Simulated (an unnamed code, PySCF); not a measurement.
The PySCF input:
```python
from pyscf import gto, scf, mp

mol = gto.Mole()
mol.atom = '''
    C    -1.765897   -0.112000   -0.027437
    O    -0.537358   -0.742335   -0.169763
    C     0.667617    0.100549    0.023638
    O     1.687939   -0.546109   -0.122634
    O     0.459777    1.274478    0.290957
    H    -1.605369    0.947152    0.214123
    H    -2.344848   -0.581881    0.781194
    H    -2.342963   -0.184827   -0.961004
'''
mol.basis = '6-311g**'
mol.charge = -1
mol.spin = 0
mol.verbose = 3
mol.build()

mf = scf.RHF(mol)
mf.kernel()

pt = mp.MP2(mf, frozen=5)
pt.kernel()
print('E(MP2) = %.10f' % pt.e_tot)
```

**Question.** Give the equivalent unnamed-code input.

**Answer.** This is not unique; one that fits is 
Unnamed-code input:
```yaml
crystal:
  periodic: [false, false, false]
  atoms:
    - {symbol: C, position_ang: [-1.76589659, -0.11200047, -0.02743657]}
    - {symbol: O, position_ang: [-0.53735807, -0.74233537, -0.16976307]}
    - {symbol: C, position_ang: [0.66761693, 0.10054869, 0.02363803]}
    - {symbol: O, position_ang: [1.68793855, -0.54610880, -0.12263381]}
    - {symbol: O, position_ang: [0.45977678, 1.27447752, 0.29095665]}
    - {symbol: H, position_ang: [-1.60536946, 0.94715191, 0.21412266]}
    - {symbol: H, position_ang: [-2.34484808, -0.58188131, 0.78119396]}
    - {symbol: H, position_ang: [-2.34296257, -0.18482680, -0.96100357]}
basis:
  gaussian:
    orbitals: 6-311G__.json
total_charge: -1
magnetization: {spin_polarized: false}
correlation: {method: mp2, electrons: outside_noble_gas}
accuracy: high
```
The basis file holds 6-311G** in the JSON format of the Basis Set Exchange.

Both were run: PySCF gave -303.054618 Eh and the unnamed code -303.054618 Eh, 0.000 mEh apart.
